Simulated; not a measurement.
`[OH][Ti]([OH])([OH])[Cl]` + `OC([SiH3])Br` → `[OH][Ti]([OH])([OH])[OH]` + `[SiH3]C(Cl)Br`  (redistribution)

Gas-phase electronic energies from the program, PBE0-D4/def2-TZVP geometries. CCSD(T)/CBS adds triple-zeta CCSD(T) − MP2 to the extrapolated MP2 energy (def2 sets, frozen cores). DFT in def2-TZVPP. B3LYP here is the variant with VWN-RPA as its local correlation; programs differ in this. For Br, Ti outer-core shells are correlated without core-valence functions, which leaves a few kJ/mol of doubt a bond. Scalar relativity is left out up to krypton. Each species was taken in one conformer, which may not be the lowest.

`[OH][Ti]([OH])([OH])[Cl]`:

```xyz
8

O     1.564   -0.370    0.579
Ti   -0.118    0.070    0.200
O    -0.185    1.824   -0.131
O    -0.717   -0.819   -1.221
Cl   -1.390   -0.457    1.941
H     1.973   -1.018    1.154
H    -0.730    2.307   -0.755
H    -0.397   -1.537   -1.768
```

`OC([SiH3])Br`:

Cartesian coordinates in Å:
```
O 0.445 0.204 -1.585
C -0.400 0.251 -0.503
Si 0.531 -0.191 1.091
Br -1.885 -1.085 -0.660
H -0.017 0.504 -2.375
H -0.955 1.189 -0.430
H 1.072 -1.563 0.961
H -0.426 -0.096 2.219
H 1.635 0.785 1.283
```

`[OH][Ti]([OH])([OH])[OH]`:

Cartesian coordinates in Å:
```
O -0.280 0.029 1.779
Ti 0.000 0.000 0.000
O 1.467 -0.991 -0.332
O 0.239 1.677 -0.612
O -1.427 -0.716 -0.835
H -0.467 0.773 2.354
H 1.598 -1.688 -0.976
H 1.041 2.107 -0.912
H -2.172 -1.192 -0.466
```

`[SiH3]C(Cl)Br`:

```xyz
8

Si   -0.285   -0.842    0.427
C     0.137    0.754   -0.502
Cl   -0.416    2.156    0.424
Br    2.056    0.804   -0.816
H     0.155   -1.995   -0.397
H     0.424   -0.812    1.725
H    -1.756   -0.886    0.627
H    -0.315    0.821   -1.488
```

CCSD(T)/CBS gives +25.2 kJ/mol.

Q: Another level gave +35.4 kJ/mol. Which?
A. HF/def2-TZVPP
B. B3LYP/def2-TZVPP
C. MP2/def2-TZVPP
D. ωB97X-V/def2-TZVPP

A: B. B3LYP 35.4, HF/def2-TZVPP 40.4, MP2/def2-TZVPP 24.7, ωB97X-V 29.6 kJ/mol.

Largest T1 diagnostic among the species: 0.024, so the coupled-cluster value is less sure than usual.

In def2-TZVPP, CCSD(T) changes the Hartree–Fock value by −12.8 kJ/mol (the triples alone add +2.1 kJ/mol) and MP2 changes it by −15.7 kJ/mol.

CCSD(T)/CBS has its own doubt, a few kJ/mol and more with outer-core shells, so smaller differences from it don't rank the levels.

Wall times of runs on species here (8 to 9 atoms): PBE0-D4/def2-TZVPP single point (4 runs), 2.6 to 3.7 s each; wB97X-V/def2-TZVPP single point (4 runs), 6.5 to 9.5 s each; PBE0-D4/def2-TZVP relaxation (4 runs), 17 to 38 s each; PBE0-D4/def2-TZVP vibrational analysis (3 runs), 2.1 to 2.2 min each; CCSD(T)/def2-TZVPP single point (4 runs), 90 s to 4.4 min each. They ran on 4 threads of Arm Neoverse V1 or Arm Neoverse V2. The hosts were shared with other jobs. The program was a development build.
